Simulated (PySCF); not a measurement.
A mixed set of molecules. Method: PySCF 2.14.0, density-fitted response routines, TDDFT CAM-B3LYP/def2-SVPD, vertical, gas phase, core orbitals frozen in the response. Geometries: PBE0-D3(BJ)/def2-SVP; one conformer of each isolated species. Triplets are in the Tamm–Dancoff approximation. Relativistic effects are left out although some hold elements past zinc.

Question: Rank by computed lowest triplet energy, lowest first.
A. `CCCC[O+](C)[AlH3-]`
B. `CN[SiH]1[SiH2][SiH2][SiH2][SiH2]1`
C. `Fc1cncn1[SiH3]`
D. `[Se]=[V]([Br])([Br])[Br]`

Answer: D (1.43 eV), C (4.38 eV), B (5.08 eV), A (6.11 eV).

```csv
SMILES,T1 (eV),gap (eV),S1 (eV),HOMO (eV),f (S1),α (au),S1 mainly
[Se]=[V]([Br])([Br])[Br],1.43,5.91,1.86,-9.16,0.000,133.9,H-1/H→L/L+1 (≥70%)
Fc1cncn1[SiH3],4.38,8.83,6.05,-8.08,0.001,72.4,H→L (89%)
CN[SiH]1[SiH2][SiH2][SiH2][SiH2]1,5.08,8.58,5.42,-8.26,0.002,166.0,H→L (75%)
CCCC[O+](C)[AlH3-],6.11,9.49,6.56,-8.61,0.004,99.6,H→L+1 (69%)
```

H and L stand for HOMO and LUMO. A slash joins orbitals within 0.01 eV of each other, whose weights are summed (≥ marks a lower bound).

- `[Se]=[V]([Br])([Br])[Br]`: Löwdin shares by element: HOMO (one of a set within 0.03 eV) selenium 43%, bromine 42% or more, vanadium 9%; LUMO (one of a set within 0.03 eV) vanadium 69%, bromine 16% or more, selenium 10%.
- `Fc1cncn1[SiH3]`: Löwdin shares by element: HOMO carbon 70%, nitrogen 10% or more (atoms not listed hold the other 20%); LUMO silicon 40%, hydrogen 32% or more (atoms not listed hold the other 28%).
- `CN[SiH]1[SiH2][SiH2][SiH2][SiH2]1`: Löwdin shares by element: HOMO nitrogen 45%, silicon 20% or more, carbon 9% (atoms not listed hold the other 25%); LUMO silicon 55% or more (atoms not listed hold the other 45%).
- `CCCC[O+](C)[AlH3-]`: Löwdin shares by element: HOMO hydrogen 54% or more, aluminium 35%, oxygen 6%; LUMO aluminium 20%, carbon 14% or more, hydrogen 13% or more (atoms not listed hold the other 53%).


Cost: 4 timed runs behind this (TDDFT CAM-B3LYP/def2-SVPD; inputs of 5 to 22 atoms) took 65 s to 19 min of wall time each, on one thread of various Arm Neoverse and Intel Xeon processors. The hosts were shared, so the times are rough.
